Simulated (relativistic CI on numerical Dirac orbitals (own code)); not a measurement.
# Pa⁴⁴⁺: computed level list

Method of calculation: Dirac-Coulomb-Breit CI, separate exchange-only KLI orbitals for each configuration, QED by a radiative potential, unscaled Slater integrals (own radial code, finite nucleus).

Configurations in the expansion (outside the closed core [Ar] 3d10): 4s2 4p6 4d10 4f, 4s2 4p6 4d9 4f2, 4s2 4p5 4d10 4f2, 4s2 4p6 4d10 5s, 4s2 4p6 4d10 5p, 4s 4p6 4d10 4f2, 4s2 4p6 4d10 5d, 4s2 4p6 4d9 4f 5s, 4s2 4p6 4d10 5f, 4s2 4p6 4d9 4f 5p, 4s2 4p6 4d10 5g, 4s2 4p6 4d10 6s, 4s2 4p5 4d10 4f 5s, 4s2 4p6 4d10 6p, 4s2 4p6 4d9 4f 5f, 4s2 4p6 4d10 6d, 4s2 4p6 4d10 6f, 4s 4p6 4d10 5s2, 4s2 4p6 4d10 7s, 4s2 4p5 4d10 4f 5d, 4s2 4p6 4d10 7p, 4p6 4d10 4f3, 4p6 4d9 4f4, 4p5 4d10 4f4. Double excitations out of closed p, d and f shells are left out; levels of such configurations are missing from the list, as are those of other unlisted configurations, and high levels can miss mixing partners. These lack a partner that the ground configuration has and come out too high: 4s2 4p6 4d9 4f 5s, 4s2 4p6 4d9 4f 5p, 4s2 4p5 4d10 4f 5s, 4s2 4p6 4d9 4f 5f, 4s2 4p5 4d10 4f 5d.

The lowest level is 4s2 4p6 4d10 4f 2F°_5/2, with 100 % of that term; Hund's rules for 4s2 4p6 4d10 4f give 2F° with J = 5/2, in agreement.

```
No.    Configuration  Term     J  E (cm⁻¹)    %  Next component (%)  Lifetime (s)       jj configuration (%)
  1  4s2 4p6 4d10 4f   2F°   5/2         0  100                                                  4f5/2 (100)
  2  4s2 4p6 4d10 4f   2F°   7/2    115236  100                          5.69e-05                4f7/2 (100)
  3  4s2 4p6 4d9 4f2    4F   3/2   2240288   88                9 2D      1.79e-09       4d5/2^5 4f5/2^2 (90)
  4  4s2 4p6 4d9 4f2    4F   5/2   2242939   43               29 4G      2.43e-09       4d5/2^5 4f5/2^2 (96)
  5  4s2 4p6 4d9 4f2    4G   7/2   2269329   37               21 2F      2.34e-09       4d5/2^5 4f5/2^2 (92)
  6  4s2 4p6 4d9 4f2    2K  13/2   2289320   45               34 4K      6.33e+00       4d5/2^5 4f5/2^2 (99)
  7  4s2 4p6 4d9 4f2    4H   9/2   2302648   34               23 2G      1.59e-08       4d5/2^5 4f5/2^2 (96)
  8  4s2 4p6 4d9 4f2    4F   5/2   2308752   24               24 4G      4.75e-09       4d5/2^5 4f5/2^2 (92)
  9  4s2 4p6 4d9 4f2    4I  11/2   2318237   32               25 2I      4.02e-03       4d5/2^5 4f5/2^2 (98)
 10  4s2 4p6 4d9 4f2    4D   3/2   2334755   41               20 4F      7.06e-10       4d5/2^5 4f5/2^2 (87)
 11  4s2 4p6 4d9 4f2    4G   7/2   2341458   37               20 2F      8.52e-09       4d5/2^5 4f5/2^2 (90)
 12  4s2 4p6 4d9 4f2    4F   7/2   2349959   40               25 4D      3.22e-09   4d5/2^5 4f5/2 4f7/2 (96)
 13  4s2 4p6 4d9 4f2    4P   1/2   2354492   57               27 4D      6.41e-05       4d5/2^5 4f5/2^2 (85)
 14  4s2 4p6 4d9 4f2    2H   9/2   2366831   23               20 4G      4.17e-09       4d5/2^5 4f5/2^2 (70)
 15  4s2 4p6 4d9 4f2    4F   9/2   2373954   37               26 4G      7.26e-10   4d5/2^5 4f5/2 4f7/2 (67)
 16  4s2 4p6 4d9 4f2    4F   5/2   2379321   42               37 2F      9.63e-11   4d5/2^5 4f5/2 4f7/2 (90)
 17  4s2 4p6 4d9 4f2    4K  15/2   2379473   72               23 2K      5.88e-05  4d5/2^5 4f5/2 4f7/2 (100)
 18  4s2 4p6 4d9 4f2    4H  11/2   2395335   49               36 4G      6.38e-05   4d5/2^5 4f5/2 4f7/2 (96)
 19  4s2 4p6 4d9 4f2    2G   7/2   2396168   36               36 4D      7.38e-10   4d5/2^5 4f5/2 4f7/2 (95)
 20  4s2 4p6 4d9 4f2    4H  13/2   2406514   43               31 2I      1.26e-04   4d5/2^5 4f5/2 4f7/2 (97)
 21  4s2 4p6 4d9 4f2    2F   5/2   2416895   32               31 4D      7.92e-10   4d5/2^5 4f5/2 4f7/2 (88)
 22  4s2 4p6 4d9 4f2    2L  17/2   2419488   51               49 4K      1.31e-03   4d5/2^5 4f5/2 4f7/2 (86)
 23  4s2 4p6 4d9 4f2    2H   9/2   2420002   45               29 2G      1.90e-08   4d5/2^5 4f5/2 4f7/2 (97)
 24  4s2 4p6 4d9 4f2    4I  13/2   2429854   42               26 2K      3.61e-05   4d5/2^5 4f5/2 4f7/2 (99)
 25  4s2 4p6 4d9 4f2    4G   9/2   2432422   48               22 2H      4.20e-09   4d5/2^5 4f5/2 4f7/2 (94)
 26  4s2 4p6 4d9 4f2    2H  11/2   2432834   32               25 2I      4.50e-05   4d5/2^5 4f5/2 4f7/2 (98)
 27  4s2 4p6 4d9 4f2    2D   3/2   2433344   64               13 2P      2.79e-10   4d5/2^5 4f5/2 4f7/2 (91)
 28  4s2 4p6 4d9 4f2    2G   7/2   2437247   32               29 2F      2.24e-10   4d5/2^5 4f5/2 4f7/2 (88)
 29  4s2 4p6 4d9 4f2    4D   1/2   2441209   43               36 2P      4.63e-06   4d5/2^5 4f5/2 4f7/2 (95)
 30  4s2 4p6 4d9 4f2    4D   5/2   2442551   35               23 2D      1.05e-10       4d5/2^5 4f5/2^2 (65)
```

Energies count from the lowest computed level; ° marks odd parity; lifetimes are radiative, by E1, M1, E2, M2, E3 decay to levels of this space only. Filled j subshells are mostly left out of the jj labels.

The mean weight of the leading LS term, summed over parents, in these 30 levels is 47 %, and that of the leading jj configuration (from the same eigenvectors) 91 %, so jj coupling describes them better and the LS labels are nominal.

At this charge energies of transitions that change n are usually good to better than 1 %, and those within a shell (Δn = 0) to a few per cent.

LS names give the leading component of a level, which can be under half, so a name can repeat, a term be missing and a line seem to break the LS rules.

Run time: the run behind this took 2.5 s of wall time on one thread of Arm Neoverse V2. The host was shared with other jobs.
